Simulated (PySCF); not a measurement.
**One change at a time: excitation energies**

Computed, not measured: TDDFT PBE0/def2-SVPD, vertical, gas phase, core orbitals frozen in the response (PySCF). Geometries: GFN2-xTB; one conformer of each isolated species. Triplets are in the Tamm–Dancoff approximation.

Parent: `FC(F)(F)CCC[SiH3]`, with lowest singlet excitation energy 7.91 eV, LUMO energy 0.24 eV, HOMO–LUMO gap 9.09 eV, S1–T1 gap 0.46 eV, HOMO energy -8.85 eV. Its spectrum: 7.91 eV (f 0.038); 8.61 eV (f 0.016); 8.64 eV (f 0.011); 8.74 eV (f 0.024); 8.76 eV (f 0.126).

(1) Give the shifts from the parent for: C replaced by Si (`FC(F)(F)CC[SiH2][SiH3]`); F replaced by Cl (`FC(F)(Cl)CCC[SiH3]`); C replaced by Si (`F[Si](F)(F)CCC[SiH3]`).

## Answers

(1) 

```tsv
change	SMILES	Δ S1 (eV)	Δ LUMO (eV)	Δ gap (eV)	Δ S1−T1 (eV)	Δ HOMO (eV)
C replaced by Si	FC(F)(F)CC[SiH2][SiH3]	-0.90	-0.68	-0.88	+0.45	+0.20
F replaced by Cl	FC(F)(Cl)CCC[SiH3]	-0.17	-0.16	-0.16	+0.35	0.00
C replaced by Si	F[Si](F)(F)CCC[SiH3]	-0.09	-0.21	-0.13	-0.07	-0.08
```

S1 falls most with C replaced by Si (-0.90 eV); all changes lower it. S1 is simply the lowest singlet of each species and needn't be the same kind of state throughout.

Lowest levels of each derivative:
- `FC(F)(F)CC[SiH2][SiH3]`: 7.01 eV (f 0.039); 7.22 eV (f 0.016); 7.58 eV (f 0.045)
- `FC(F)(Cl)CCC[SiH3]`: 7.74 eV (f 0.006); 7.79 eV (f 0.001); 7.90 eV (f 0.031)
- `F[Si](F)(F)CCC[SiH3]`: 7.82 eV (f 0.045); 8.49 eV (f 0.001); 8.53 eV (f 0.022)

Cost: 4 timed runs behind this (TDDFT PBE0/def2-SVPD; inputs of 17 atoms) needed 1.7 to 2.1 min of wall time each, on one thread of Arm Neoverse N1. The hosts were shared with other jobs, which can slow a run.
